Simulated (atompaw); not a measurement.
Building the PAW (atompaw) potential for lanthanum (LDA (PW92), scalar-relativistic).

Input for atompaw 4.2.0.5:

```
La 57
LDA-PW scalarrelativistic loggrid 2001 logderivrange -5 5 251
6 6 5 4 0 0
6 0 1
6 1 0
5 2 1
4 3 0
0 0 0
c
c
c
c
v
v
c
c
c
v
v
c
c
v
v
3
3.00 2.55 2.60 2.60
n
n
y
4.45
n
y
0.05
n
custom polynom2 7 10 vanderbiltortho sinc
bessel
2.40
3.00
2.55
3.00
3.00
3.00
1.35
1.35
PWSCFOUT
UPFDX 0.0125d0 UPFXMIN -7.d0 UPFZMESH 57.d0
END
```

Command:

```bash
atompaw < La.input > La.log
```

The program printed (summary file):

```
Completed calculations for La (AE)

 Exchange-correlation type: LDA, Perdew-Wang correlation

 Radial integration grid is logarithmic
 r0 =   1.1779470E-04 h =   6.7142977E-03   n =      2001 rmax =   8.0000000E+01

 Scalar relativistic calculation

 AEatom converged in  61 iterations
   nz     =  57.00
   delta  =       2.070790379760E-15

 All Electron Orbital energies:
  n  l      occupancy      energy
  1  0      2.0000000E+00 -2.8457315E+03
  2  0      2.0000000E+00 -4.5345948E+02
  3  0      2.0000000E+00 -9.7299790E+01
  4  0      2.0000000E+00 -1.9970967E+01
  5  0      2.0000000E+00 -3.3046896E+00
  6  0      1.0000000E+00 -6.3194643E-01
  2  1      6.0000000E+00 -4.0666800E+02
  3  1      6.0000000E+00 -8.2356742E+01
  4  1      6.0000000E+00 -1.5107035E+01
  5  1      6.0000000E+00 -2.0829995E+00
  6  1      0.0000000E+00 -4.0821249E-01
  3  2      1.0000000E+01 -6.0829653E+01
  4  2      1.0000000E+01 -8.0673892E+00
  5  2      1.0000000E+00 -6.3839027E-01
  4  3      0.0000000E+00 -7.7061736E-01

 Total energy
   Total                    :   -16973.29233182639291

 ---
 Completed calculations for La (SC)

 Exchange-correlation type: LDA, Perdew-Wang correlation

 Radial integration grid is logarithmic
 r0 =   1.1779470E-04 h =   6.7142977E-03   n =      2001 rmax =   8.0000000E+01

 Scalar relativistic calculation

 SCatom converged in   2 iterations
   nz     =  57.00
   delta  =       4.619314017445E-17

 Valence Electron Orbital energies:
  n  l      occupancy      energy
   5  0      2.0000000E+00 -3.3046896E+00
   6  0      1.0000000E+00 -6.3194643E-01
   5  1      6.0000000E+00 -2.0829995E+00
   6  1      0.0000000E+00 -4.0821249E-01
   5  2      1.0000000E+00 -6.3839027E-01
   4  3      0.0000000E+00 -7.7061736E-01

 Total energy
   Total                    :   -16973.29233181656673
   Valence                  :     -444.48335230636201

 PAW parameters:
       lmax =            3
         rc =    3.0002549468383508
        irc =         1512
   rc_shape =    2.5537101367227932
    rc_vloc =    2.6056732061462515
    rc_core =    2.6056732061462515
   Vloc: truncated form - Vps(r)=A.sin(qr)/r for r<rc
   Projector type: improved polynomial pseudization + Vanderbilt ortho.
   Sinc^2 compensation charge shape zeroed at   2.5537E+00

 Number of basis functions     8
 No.   n  nodes  l      Energy         Cp coeff         Occ
  1    5    4    0   -0.3304690E+01 -0.2754117E+01  0.2000000E+01
  2    6    5    0   -0.6319464E+00  0.1121725E+02  0.1000000E+01
  3    5    3    1   -0.2082999E+01 -0.4359583E+01  0.6000000E+01
  4    6    4    1   -0.4082125E+00  0.4625285E+02  0.0000000E+00
  5    5    2    2   -0.6383903E+00 -0.8874179E+02  0.1000000E+01
  6  999    3    2    0.4450000E+01  0.1822019E+01  0.0000000E+00
  7    4    0    3   -0.7706174E+00 -0.3746927E+01  0.0000000E+00
  8  999    1    3    0.5000000E-01 -0.1283847E+02  0.0000000E+00

 Eigenvalues of overlap operator (in the basis of projectors):
    1        2.64110271E-01
    2        5.78060385E-01
    3        1.46284429E+00
    4        2.80125910E+00
    5        1.96435531E+02
    6        1.08167955E+03
    7        9.84396562E+03
    8        9.78658816E+06

 Orbital leakage outside PAW augmentation regions
   orb  is_core?  %out_of_sphere
   1 0    T           0.00
   2 0    T           0.00
   3 0    T          -0.00
   4 0    T           0.00
   5 0    F           1.13
   6 0    F          79.70
   2 1    T           0.00
   3 1    T          -0.00
   4 1    T           0.00
   5 1    F           4.43
   6 1    F          91.57
   3 2    T           0.00
   4 2    T           0.00
   5 2    F          35.65
   4 3    F           2.07

 Summary of PAW energies
   Total valence energy     :   -444.48314331778886
   Smooth energy            :     17.52308525079359
   One center               :   -462.00622856858246
   Smooth kinetic           :      7.36177623093387
   Vloc energy              :      4.76976569642082
   Smooth exch-corr         :     -4.16962612022309
   One-center xc            :   -388.81092861392312
```

The run took about 60 s on one core of a shared server CPU.
